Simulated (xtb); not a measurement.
Cl2 (SMILES ClCl), singlet, geometry from GFN2-xTB; xtb 6.7.1 with GFN2-xTB.

A correct input:

The xtb input:
```
$ xtb mol.xyz --gfn 2 --chrg 0 --uhf 0 --json

# file mol.xyz
2

Cl    -0.00000000    -0.00000000    -1.00842595
Cl     0.00000000     0.00000000     1.00842595
```

It converges to -9.07933 Eh.

Edit:
```diff
-Cl    -0.00000000    -0.00000000    -1.00842595
+Cl   -0,00000000   -0.00000000   -1.00842595
```

**Question.** What does the program do after this edit?

**Answer.** A coordinate of atom 1 has a decimal comma. The program accepts it and gives the same energy as the correct input, -9.07933 Eh, so here the slip does no harm.

Edit:
```diff
-$ xtb mol.xyz --gfn 2 --chrg 0 --uhf 0 --json
+$ xtb mol.xyz --gfn 2 --chrg 0 --uhf 0 --charge=0 --json
```

**Question.** Predict the outcome of the edited job.

**Answer.** An option is misspelt. The program ignores the option; the run is otherwise unchanged.

Edit:
```diff
-$ xtb mol.xyz --gfn 2 --chrg 0 --uhf 0 --json
+$ xtb mol.xyz --gfn 2 --chrg 0 --uhf 0 --alpb aceetonitrile --json
```

**Question.** Predict the outcome of the edited job.

**Answer.** The solvent name is misspelt. The program stops before any SCF cycle: `-1- solv_model_loadInternalParam: solvent: 'aceetonitrile' is not parametrized`.

Edit:
```diff
 # file mol.xyz
-2
+3
+Cl   -0.00000000   -0.00000000   -1.00842595
```

**Question.** What does the program do after this edit?

**Answer.** The line of atom 1 was pasted twice. The program stops before any SCF cycle: `-1- Found *very* short distance of  0.000E+00 for Cl1-Cl2`.
